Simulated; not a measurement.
Problem. All-electron atom: Es II in [Xe] 4f14 5d10 5f11 6s1 6p6 7s1 6d1 (not the ground configuration). All-electron calculation, scalar-relativistic Kohn-Sham, AM05, spin-polarised, spherical densities, point nucleus; open shells are filled with parallel spins first (spin-orbit coupling, left out, can overturn this in heavy ions). Program: a radial shooting solver on a logarithmic mesh with Libxc functionals. Some entries of the table are withheld. Estimate them.

orbital,occ.,eigenvalue (hartree),<1/r> (bohr^-1)
1s up,1,-5118.906,141.9
1s down,1,-5118.902,141.9
2s up,1,-985.3899,33.43
2s down,1,-985.3862,33.43
2p up,3,-794.0049,26.55
2p down,3,-794.0015,26.55
3s up,1,-254.7413,12.21
3s down,1,-254.7244,12.21
3p up,3,-202.5830,10.30
3p down,3,-202.5652,10.31
3d up,5,-162.7605,9.472
3d down,5,-162.7456,9.473
4s up,1,-67.83466,5.347
4s down,1,-67.82062,5.346
4p up,3,-50.87308,4.591
4p down,3,-50.85956,4.591
4d up,5,-35.71662,4.143
4d down,5,-35.70164,4.143
4f up,7,-20.27907,3.805
4f down,7,-20.25970,3.805
5s up,1,-15.84623,2.470
5s down,1,-15.79395,2.473
5p up,3,-10.42343,2.096
5p down,3,-10.35923,2.099
5d up,5,-5.26416,1.757
5d down,5,-5.18707,1.762
6s up,1,-2.56540,1.051
6s down,0,-2.47128,1.047
6p up,3,-1.29344,0.8110
6p down,3,-1.21304,0.8051
5f up,7,-0.59230,1.197
5f down,4,-0.50376,1.195
7s up,1,-0.40211,(1)
7s down,0,-0.34330,(2)
6d up,1,-0.30736,(3)
6d down,0,-0.24477,(4)

Solution. 
(1) 7s up <1/r> (bohr^-1): 0.3746
(2) 7s down <1/r> (bohr^-1): 0.3602
(3) 6d up <1/r> (bohr^-1): 0.4708
(4) 6d down <1/r> (bohr^-1): 0.4539

The run behind this took 0.48 s (wall time) on one thread (processor not recorded).
